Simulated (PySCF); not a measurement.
# Where the electron goes

Compound: W(OCMe2)(CO)5, C8H6O6W (singlet state).
Structure used (PBE0-D3(BJ)/def2-SVP), in Å, numbered top down from 1:
```
atom  x, y, z in Å
W1     0.5251   -0.4819   -1.3598
O2     0.3058   -0.3551    0.8737
C3    -0.3547    0.2880    1.6827
C4    -0.2002    0.0126    3.1414
C5    -1.3219    1.3366    1.2405
H6     0.1858    0.9140    3.6456
H7    -1.1829   -0.2020    3.5910
H8     0.4851   -0.8276    3.3049
H9    -2.1754    0.8428    0.7465
H10   -0.8516    1.9781    0.4802
H11   -1.6973    1.9446    2.0728
C12    0.7933   -0.6945   -3.3142
O13    0.9467   -0.8127   -4.4509
C14    2.5676   -0.6901   -1.0911
O15    3.7017   -0.8067   -0.9933
C16   -1.4854   -0.2738   -1.7111
O17   -2.6013   -0.1516   -1.9558
C18    0.7653    1.5409   -1.6130
O19    0.8993    2.6646   -1.8085
C20    0.3085   -2.5356   -1.2163
O21    0.1999   -3.6748   -1.1949
```

Level of theory: PySCF, TDDFT CAM-B3LYP/def2-SVPD, vertical, gas phase, core orbitals frozen in the response, def2 core potentials past Kr. Spin–orbit coupling is left out.

Kohn–Sham orbitals with the atoms that hold most of them (Löwdin shares over 4%, at most four atoms; ? is withheld):

| orbital | ε (eV) | atoms |
| --- | --- | --- |
| LUMO+2 | -0.18 | C20 18%, C18 17%, O21 12%, O19 12% |
| LUMO+1 | -0.88 | C3 37%, O2 26%, C4 7%, C5 7% |
| LUMO | -0.95 | ? |
| HOMO | ? | W1 48%, C12 9%, O13 9%, C16 5% |
| HOMO-1 | -7.18 | ? |
| HOMO-2 | -7.59 | W1 48%, C16 7%, C18 7%, C20 7% |
| HOMO-3 | -10.84 | O2 54%, C3 12%, C4 11%, C5 10% |

Question: Give the leading atoms of the LUMO.

Answer: W1 (bonded to 5 C and O) 12%; C20 (bonded to O and W) 11%; C14 (bonded to O and W) 11%; C16 (bonded to O and W) 11%. By element: carbon 33% or more, tungsten 12%.

Question: Give the leading atoms of the HOMO-1.

Answer: W1 (bonded to 5 C and O) 48%; C12 (bonded to O and W) 9%; O13 (bonded to C) 8%; C18 (bonded to O and W) 5%. By element: tungsten 48%, carbon 13% or more, oxygen 8% or more.

Question: What is the HOMO energy, and the HOMO–LUMO gap?

Answer: ε(HOMO) = -7.14 eV; the gap is 6.19 eV (0.2275 hartree).

Question: How does S1 compare with the orbital gap of 6.19 eV?

Answer: S1 is at 2.98 eV (f = 0.018), 3.21 eV below the gap, made of HOMO→LUMO (82%), HOMO-2→LUMO+2 (10%). 

Question: Give energy, strength and leading configuration of S1, S2 and S3, and follow the Löwdin shares of the leading atoms from the occupied to the empty orbital.

Answer: 
- S1 (2.98 eV, f 0.018), HOMO→LUMO (82%): W1 48% → 12%, C12 9% → at most 11%, C20 at most 5% → 11%; the Löwdin share of tungsten is 48% in HOMO and 12% in LUMO
- S2 (3.03 eV, f 0.017), HOMO-1→LUMO (84%): W1 48% → 12%, C12 9% → at most 11%, C20 at most 5% → 11%; the Löwdin share of tungsten is 48% in HOMO-1 and 12% in LUMO
- S3 (3.08 eV, f 0.0015), HOMO-2→LUMO (86%): W1 48% → 12%, C16 7% → 11%, C20 7% → 11%; the Löwdin share of tungsten is 48% in HOMO-2 and 12% in LUMO

The TDDFT CAM-B3LYP/def2-SVPD run behind this (21 atoms in its input) took 3 min (wall time) on 2 threads of Intel Xeon Platinum 8488C, with a peak memory of 3.6 GiB. The host was shared, so the time is rough.
